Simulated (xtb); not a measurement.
xtb input (GFN1-xTB):

```bash
xtb mol.xyz --gfn 1 --sp --chrg 1 --uhf 0
```
mol.xyz:
```
3

Sb     0.73895523     0.42056291     0.25356927
Br    -0.88858656     1.06228439    -1.43424961
Br    -0.18817678    -1.67510462     1.06476296
```

End of the output:

```
         :::::::::::::::::::::::::::::::::::::::::::::::::::::
         ::                     SUMMARY                     ::
         :::::::::::::::::::::::::::::::::::::::::::::::::::::
         :: total energy              -9.858766479751 Eh    ::
         :: gradient norm              0.015189143633 Eh/a0 ::
         :: HOMO-LUMO gap              2.468040708976 eV    ::
         ::.................................................::
         :: SCC energy                -9.879068241117 Eh    ::
         :: -> electrostatic           0.177734647295 Eh    ::
         :: repulsion energy           0.021662687818 Eh    ::
         :: dispersion energy         -0.001360926452 Eh    ::
         :: halogen bond corr.         0.000000000000 Eh    ::
         :: add. restraining           0.000000000000 Eh    ::
         :: total charge               1.000000000000 e     ::
         :::::::::::::::::::::::::::::::::::::::::::::::::::::

           -------------------------------------------------
          |                Property Printout                |
           -------------------------------------------------

    * Orbital Energies and Occupations

         #    Occupation            Energy/Eh            Energy/eV
      -------------------------------------------------------------
         1        2.0000           -1.1832493             -32.1979
         2        2.0000           -1.0101153             -27.4866
         3        2.0000           -1.0045271             -27.3346
         4        2.0000           -0.7793059             -21.2060
         5        2.0000           -0.7652642             -20.8239
         6        2.0000           -0.7536289             -20.5073
         7        2.0000           -0.7401359             -20.1401
         8        2.0000           -0.7325373             -19.9334
         9        2.0000           -0.7278197             -19.8050 (HOMO)
        10                         -0.6371209             -17.3369 (LUMO)
        11                         -0.5374924             -14.6259
        12                         -0.5188059             -14.1174
        13                         -0.4221693             -11.4878
        14                         -0.4177283             -11.3670
        15                         -0.4118329             -11.2065
        16                         -0.3865152             -10.5176
        17                         -0.3856751             -10.4948
Note: The following floating-point exceptions are signalling: IEEE_DENORMAL
normal termination of xtb
        18                         -0.3801205             -10.3436
        19                         -0.3702392             -10.0747
        20                         -0.3690299             -10.0418
       ...                                ...                  ...
        27                          0.0106131               0.2888
      -------------------------------------------------------------
                  HL-Gap            0.0906988 Eh            2.4680 eV
             Fermi-level           -0.6824703 Eh          -18.5710 eV

  Mulliken/CM5 charges         n(s)   n(p)   n(d)
     1Sb    0.67779  0.66001   2.015  1.778  0.529
     2Br    0.16111  0.16999   1.943  4.915 -0.019
     3Br    0.16111  0.16999   1.943  4.915 -0.019

Wiberg/Mayer (AO) data.
largest (>0.10) Wiberg bond orders for each atom

 ---------------------------------------------------------------------------
     #   Z sym  total        # sym  WBO       # sym  WBO       # sym  WBO
 ---------------------------------------------------------------------------
     1  51 Sb   3.257 --     3 Br   1.629     2 Br   1.629
     2  35 Br   1.705 --     1 Sb   1.629
     3  35 Br   1.705 --     1 Sb   1.629
 ---------------------------------------------------------------------------

Topologies differ in total number of bonds
Writing topology from bond orders to xtbtopo.mol

 dipole moment from electron density (au)
     X       Y       Z
   1.9841   1.1292   0.6808  total (Debye):    6.055

           -------------------------------------------------
          | TOTAL ENERGY               -9.858766479751 Eh   |
          | GRADIENT NORM               0.015189143633 Eh/α |
          | HOMO-LUMO GAP               2.468040708976 eV   |
           -------------------------------------------------

------------------------------------------------------------------------
------------------------------------------------------------------------
 total:
 SCF:
```

It need not be the lowest isomer of its formula.
